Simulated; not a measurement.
Results of a calculation; reference values are marked as such.
Q: Excited configurations of Ac IV: one electron is placed in a higher orbital outside [Hg] 6p5. The ground configuration is [Rn]. Level of theory: scalar-relativistic Kohn-Sham, PBE, spin-unpolarised, spherical densities, finite nucleus; Fermi nuclear charge, rms radius 5.6697 fm (a radial shooting solver on a logarithmic mesh with Libxc functionals). Excitation = E - E(ground); binding = E(ion) - E, where the ion is the core of charge +4; n* = 4/sqrt(2 binding) in atomic units, and the quantum defect is n - n*.

outer orbital  excitation (eV)  binding (eV)     n*  quantum defect  eigenvalue (eV)  <r> (bohr)
5f                      20.359        26.451  2.869           2.131          -20.322       1.735
6d                      20.592        26.217  2.882           3.118          -22.105       2.672
6f                      33.930        12.880  4.111           1.889          -10.900       4.949
7s                      21.568        25.242  2.937           4.063          -22.122       3.400
7p                      27.094        19.716  3.323           3.677          -17.254       4.103
7f                      38.261         8.549  5.046           1.954           -7.455       8.314

Estimate the row for 7d.

A: excitation (eV) 33.028; binding (eV) 13.782; n* 3.974; quantum defect 3.026; eigenvalue (eV) -12.091; <r> (bohr) 5.447. The Delta-SCF ionisation energy is 46.810 eV (NIST Atomic Spectra Database: 45 eV, semi-empirical). Self-interaction in the functional shifts the binding energies and quantum defects, so they are the method's values and not measured ones. Spin polarisation and multiplet splitting are left out, so open shells lie too high by an amount that depends on their filling. Spin-orbit splitting is averaged out at the scalar-relativistic level.

Beside tabulated values, note that spin-unpolarised runs miss the spin-polarisation part of the exchange energy of open shells, and scalar-relativistic runs lack spin-orbit coupling.

Time and hardware: 9 timed runs behind this took 0.19 to 0.23 s of wall time each (median 0.21 s), on one thread (processor not recorded).
